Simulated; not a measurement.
All-electron atom: Rn3+ in [Xe] 4f13.5 5d10 6s2 6p3.5 (fractional occupations, a model configuration). Method: Dirac Kohn-Sham, PBEsol, spin-unpolarised, spherical densities, point nucleus; open shells fill j = l - 1/2 first; computed with a radial shooting solver on a logarithmic mesh with Libxc functionals.

Normalised radial functions P(r) = r R(r) (large component), r in bohr:

| r | 5p1/2 | 6p3/2 |
|---|---|---|
| 0.0005829 | 0.0102 | 0.0003 |
| 0.0007837 | 0.0134 | 0.0005 |
| 0.001054 | 0.0177 | 0.0009 |
| 0.001428 | 0.0238 | 0.0016 |
| 0.00192 | 0.0321 | 0.0028 |
| 0.002581 | 0.0439 | 0.0048 |
| 0.00347 | 0.0606 | 0.0081 |
| 0.004703 | 0.0851 | 0.0137 |
| 0.006323 | 0.1184 | 0.0223 |
| 0.008502 | 0.1635 | 0.0355 |
| 0.01143 | 0.2210 | 0.0545 |
| 0.01549 | 0.2888 | 0.0803 |
| 0.02083 | 0.3491 | 0.1088 |
| 0.028 | 0.3741 | 0.1323 |
| 0.03765 | 0.3185 | 0.1343 |
| 0.05102 | 0.1314 | 0.0914 |
| 0.0686 | -0.1689 | -0.0054 |
| 0.09223 | -0.4577 | -0.1280 |
| 0.124 | -0.4887 | -0.1905 |
| 0.168 | -0.0706 | -0.0924 |
| 0.2259 | 0.5448 | 0.1346 |
| 0.3038 | 0.7287 | 0.2716 |
| 0.4084 | 0.0952 | 0.1038 |
| 0.5491 | -0.8830 | -0.2589 |
| 0.7442 | -1.3357 | -0.4085 |
| 1 | -1.0037 | -0.0900 |
| 1.345 | -0.4432 | 0.4529 |
| 1.808 | -0.1131 | 0.7850 |
| 2.451 | -0.0141 | 0.7000 |
| 3.295 | -0.0008 | 0.3778 |
| 4.43 | 0.0000 | 0.1204 |
| 5.957 | 0.0000 | 0.0197 |

5p1/2: eigenvalue -187.93 eV, 3 radial nodes at r = 0.0587, 0.174, 0.420 bohr, <r> = 0.805 bohr, 90 % of the charge inside 1.15 bohr. 6p3/2: eigenvalue -33.922 eV, 4 radial nodes at r = 0.0677, 0.191, 0.446, 1.05 bohr, <r> = 2.19 bohr, 90 % of the charge inside 3.13 bohr.

Cost: the run behind this took 0.25 s on one thread (processor not recorded).
